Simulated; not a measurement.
Reactions of H₃NOS₂W, SMILES `[NH2][W]([OH])(=[S])=[S]`.

Program: an electronic-structure code. Geometries: PBE0-D4/def2-TZVP. ΔE: electronic, gas phase. CCSD(T)/CBS adds triple-zeta CCSD(T) − MP2 to the extrapolated MP2 energy (def2 sets, frozen cores). This one scheme is used for every species. DFT in def2-TZVPP. Elements past krypton have def2 core potentials. For W outer-core shells are correlated without core-valence functions, which leaves a few kJ/mol of doubt a bond. Each species was taken in one conformer, which may not be the lowest.

```json
{"reaction": "`[NH2][W]([OH])(=[S])=[S]` + `[Cl][AlH][Cl]` → `[NH2][W](=[S])(=[S])[Cl]` + `[OH][AlH][Cl]`", "CCSD/CBS(def2) (kJ/mol)": "-14", "ωB97X-V (kJ/mol)": "-6", "CCSD(T)/CBS(def2) (kJ/mol)": "-17"}
{"reaction": "`[NH2][W]([OH])(=[S])=[S]` + `C[SiH2]O` → `[OH][W]([OH])(=[S])=[S]` + `C[SiH2]N`", "CCSD/CBS(def2) (kJ/mol)": "30", "ωB97X-V (kJ/mol)": "23", "CCSD(T)/CBS(def2) (kJ/mol)": "29"}
{"reaction": "`[NH2][W]([OH])(=[S])=[S]` + `N[Si](N)(O)F` → `[OH][W]([F])(=[S])=[S]` + `N[Si](N)(N)O`", "CCSD/CBS(def2) (kJ/mol)": "66", "ωB97X-V (kJ/mol)": "53", "CCSD(T)/CBS(def2) (kJ/mol)": "63"}
{"reaction": "`[NH2][W]([OH])(=[S])=[S]` + `COB(Cl)OC` → `[OH][W](=[S])(=[S])[Cl]` + `COB(N)OC`", "CCSD/CBS(def2) (kJ/mol)": "-48", "ωB97X-V (kJ/mol)": "-44", "CCSD(T)/CBS(def2) (kJ/mol)": "-49"}
{"reaction": "`[NH2][W]([OH])(=[S])=[S]` + `CBN` → `[CH3][W]([NH2])(=[S])=[S]` + `NBO`", "CCSD/CBS(def2) (kJ/mol)": "-22", "ωB97X-V (kJ/mol)": "-11", "CCSD(T)/CBS(def2) (kJ/mol)": "-20"}
```

Largest T1 diagnostic: 0.023, for `[OH][W]([OH])(=[S])=[S]`.

Wall times of runs on species here (4 to 14 atoms): PBE0-D4/def2-TZVPP single point (16 runs), 0.9 to 5.5 s each; wB97X-V/def2-TZVPP single point (16 runs), 2.1 to 13 s each; PBE0-D4/def2-TZVP vibrational analysis (16 runs), 11 s to 3.7 min each; CCSD(T)/def2-TZVPP single point (16 runs), 2.4 s to 6.1 min each. They ran on 2 to 8 threads of Arm Neoverse V1 or Arm Neoverse V2 (where recorded). Some hosts were shared, so the times are rough. The program was a development build.
